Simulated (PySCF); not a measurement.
Results of a calculation; reference values are marked as such.
# CH7FGeNOSi

CH7FGeNOSi is a small molecule (built as: C site whose three back bonds go to NHSiH3, OGeH3, F), neutral, doublet. The structure, one conformer, was relaxed in the gas phase by PBE0-D3(BJ)/def2-SVP. No frequency run checks that it is a minimum.

SMILES: F[C](N[SiH3])[O][GeH3]

Coordinates in Å:
```
C1      0.080    0.859   -0.640
N2      0.278   -0.152   -1.557
Si3     0.639   -1.808   -1.099
O4      0.226    0.428    0.622
Ge5    -0.545    1.317    2.005
F6     -1.093    1.557   -0.812
H7      0.315    0.142   -2.526
H8      0.770   -2.527   -2.401
H9      1.918   -1.934   -0.342
H10    -0.457   -2.429   -0.299
H11    -2.060    1.079    1.973
H12     0.117    0.650    3.213
H13    -0.182    2.802    1.874
```

EPR values by unrestricted B3LYP, IGLO-III on C F N O Si, def2-TZVP-core on Ge, pcH-1 on H (-core: s and p functions uncontracted, three tight s functions added).

(1) Predict g and the largest hyperfine couplings. Where does the spin sit?

(2) How do the isotropic couplings move with BHandHLYP?

Results:

(1) g = 2.0020, 2.0031, 2.0038. The spin sits on C1 (84 %, bonded to 1 F + 1 N + 1 O) by Mulliken populations.
| atom | isotope | isotropic (MHz) | dipolar, principal values (MHz) |
| --- | --- | --- | --- |
| F6 | 19F | 544.5 | -183.7, -172.3, 356.0 |
| C1 | 13C | 487.8 | -65.1, -62.1, 127.3 |
| O4 | 17O | -29.9 | -37.6, 17.8, 19.8 |
| N2 | 14N | 18.6 | -5.4, -4.9, 10.3 |
| H10 | 1H | 18.7 | -1.9, -1.0, 2.9 |
| H7 | 1H | 5.6 | -8.7, -6.6, 15.3 |

(2) F6 544.5 to 554.1 MHz, C1 487.8 to 531.9 MHz, O4 -29.9 to -33.6 MHz, N2 18.6 to 16.8 MHz.

Hyperfine couplings lack scalar relativity, which matters from Cu on.

Of two timed runs behind this (inputs of 13 atoms), the shorter took 2.9 min of wall time and the longer 3 min, on one thread of Intel Xeon Platinum 8488C. The hosts were shared, so the times are rough.
